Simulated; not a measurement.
Results of a calculation; reference values are marked as such.
Np25+, 68 electrons, occupied as [Xe] 4f14 (the NIST ground configuration). Level of theory: non-relativistic Kohn-Sham, TPSS, spin-polarised, spherical densities, point nucleus; meta-GGA in the generalised Kohn-Sham scheme; relativity is left out, which matters for an element this heavy (a radial shooting solver on a logarithmic mesh with Libxc functionals).

X-ray form factor f0, the Fourier transform of the density (f0(0) = 68):

| sin(theta)/lambda (1/angstrom) | f0 (electrons) |
|---|---|
| 0.05 | 67.830 |
| 0.1 | 67.323 |
| 0.15 | 66.497 |
| 0.2 | 65.373 |
| 0.25 | 63.985 |
| 0.3 | 62.368 |
| 0.4 | 58.618 |
| 0.5 | 54.457 |
| 0.6 | 50.188 |
| 0.8 | 42.162 |
| 1 | 35.410 |
| 1.25 | 28.723 |
| 1.5 | 23.558 |
| 2 | 16.864 |

Timing: the calculation behind this took 0.21 s on one thread (processor not recorded).
